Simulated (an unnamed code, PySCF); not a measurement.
(E)-1-chloro-2-fluoroprop-1-ene (C₃H₄ClF), SMILES C/C(F)=C\Cl.

The structure is a stationary point at PBE-D3(BJ)/def2-SVP.

Vertical ionisation energy (IE) and electron affinity (EA) in eV. Rows of orbital energies are one-electron estimates. Where ΔSCF, EOM or ADC give a negative EA the extra electron is unbound and the value depends on the basis.

| level | IE | EA |
|---|---|---|
| −ε(HOMO), −ε(LUMO), r2SCAN/def2-TZVP (PySCF) | 6.07 | 0.83 |
| −ε(HOMO), −ε(LUMO), PBE/def2-TZVP (PySCF) | 5.85 | 1.02 |
| ΔSCF, PBE0/def2-SVPD (unnamed code), final states of multiplicity 2 and 2 | 9.39 | -1.74 |
| ΔSCF, PBE/def2-SVPD (unnamed code), final states of multiplicity 2 and 2 | ___ | ___ |

**Question.** Fill in the missing entries. (The exact figures need the calculation; the answer reports its results.)

**Answer.** 
- ΔSCF, PBE/def2-SVPD (unnamed code), final states of multiplicity 2 and 2, IE: 9.19
- ΔSCF, PBE/def2-SVPD (unnamed code), final states of multiplicity 2 and 2, EA: -1.54

**Question.** What vertical singlet–triplet gap does ΔSCF give with PBE0/def2-SVPD (unnamed code) and with PBE/def2-SVPD (unnamed code)? (The exact figures need the calculation; the answer reports its results.)

**Answer.** 3.92 and 4.01 eV (triplet above singlet where positive).
